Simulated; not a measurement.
Consider the ligand exchange at the Si–C bond: `N=C1OC([SiH3])O1` + `C=C[SiH2]O` → `C=C[SiH2]O[SiH3]` + `N=C1OCO1`.

Calculated with an electronic-structure code (gas phase, PBE0-D4/def2-TZVP geometries, no zero-point term in ΔE). CCSD(T)/CBS is the MP2 limit (def2-TZVPP, def2-QZVPP) plus CCSD(T) − MP2 in def2-TZVPP, frozen cores. Functionals use def2-TZVPP. Each species was taken in one conformer, which may not be the lowest.

CCSD(T)/CBS gives -1.32 eV.

Q: Another level gave -1.59 eV. Which?
A. HF/def2-TZVPP
B. PBE/def2-TZVPP
C. r2SCAN-D4/def2-TZVPP
D. PBE0-D4/def2-TZVPP

A: A. HF/def2-TZVPP -1.59, PBE -1.13, r2SCAN-D4 -1.29, PBE0-D4 -1.24 eV.

Largest T1 diagnostic among the species: 0.015.

From PBE to PBE0 (25 % exact exchange), in def2-TZVPP and without D4, ΔE moves by −0.11 eV. In def2-TZVPP, CCSD(T) changes the Hartree–Fock value by +0.27 eV (the triples alone add +0.05 eV) and MP2 changes it by +0.24 eV.

CCSD(T)/CBS has its own doubt, a few kJ/mol and more with outer-core shells, so smaller differences from it don't rank the levels.

Wall-clock times of runs on species here: PBE0-D4/def2-TZVP vibrational analysis (3 runs), 62 s to 4 min each. They ran on 2 to 4 threads of Intel Xeon Platinum 8581C (where recorded). Some shared hosts; development build.
